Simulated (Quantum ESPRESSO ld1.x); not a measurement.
Task: Ra, configuration [Rn] 7p2 (not the ground configuration). All-electron calculation, Dirac Kohn-Sham, LDA (Slater exchange, Perdew-Zunger correlation), spin-unpolarised, spherical densities, point nucleus; open shells fill j = l - 1/2 first. Program: ld1.x of Quantum ESPRESSO 7.5. Some entries of the table are withheld. Estimate them.

| orbital | occ. | eigenvalue (Ry) | r(max) (bohr) | <r> (bohr) |
|---|---|---|---|---|
| 1s1/2 | 2 | -7639.95 | 0.008776 | 0.01456 |
| 2s1/2 | 2 | -1402.79 | 0.05189 | 0.06045 |
| 2p1/2 | 2 | -1350.79 | 0.03743 | 0.04922 |
| 2p3/2 | 4 | -1124.90 | 0.04587 | 0.05891 |
| 3s1/2 | 2 | -347.968 | 0.1462 | 0.1573 |
| 3p1/2 | 2 | -324.373 | 0.1357 | 0.1481 |
| 3p3/2 | 4 | -272.959 | 0.1526 | 0.1656 |
| 3d3/2 | 4 | -234.950 | 0.1177 | 0.1432 |
| 3d5/2 | 6 | -224.286 | 0.1222 | 0.1484 |
| 4s1/2 | 2 | -85.3950 | 0.3265 | 0.3438 |
| 4p1/2 | 2 | -74.9294 | 0.3229 | 0.3431 |
| 4p3/2 | 4 | -61.8209 | 0.3564 | 0.3789 |
| 4d3/2 | 4 | (1) | 0.3451 | 0.3781 |
| 4d5/2 | 6 | (2) | 0.3549 | 0.3891 |
| 4f5/2 | 6 | -20.4434 | 0.3055 | 0.3851 |
| 4f7/2 | 8 | -19.8381 | 0.3099 | 0.3907 |
| 5s1/2 | 2 | -17.8960 | 0.6891 | 0.7318 |
| 5p1/2 | 2 | -13.9965 | 0.7134 | 0.7674 |
| 5p3/2 | 4 | -11.1002 | 0.7867 | 0.8495 |
| 5d3/2 | 4 | -5.45512 | 0.8681 | 0.9794 |
| 5d5/2 | 6 | -5.04502 | 0.8938 | 1.011 |
| 6s1/2 | 2 | -2.71767 | 1.517 | 1.673 |
| 6p1/2 | 2 | -1.68184 | 1.683 | 1.906 |
| 6p3/2 | 4 | -1.25813 | 1.893 | 2.160 |
| 7p1/2 | 2 | (3) | 5.000 | 5.807 |
| 7p3/2 | 0 | (4) | 5.673 | 6.520 |

Result: 
(1) 4d3/2 eigenvalue (Ry): -44.9656
(2) 4d5/2 eigenvalue (Ry): -42.5315
(3) 7p1/2 eigenvalue (Ry): -0.16361
(4) 7p3/2 eigenvalue (Ry): -0.12810

Timing: the run behind this took 0.85 s (wall time) on one thread (processor not recorded).
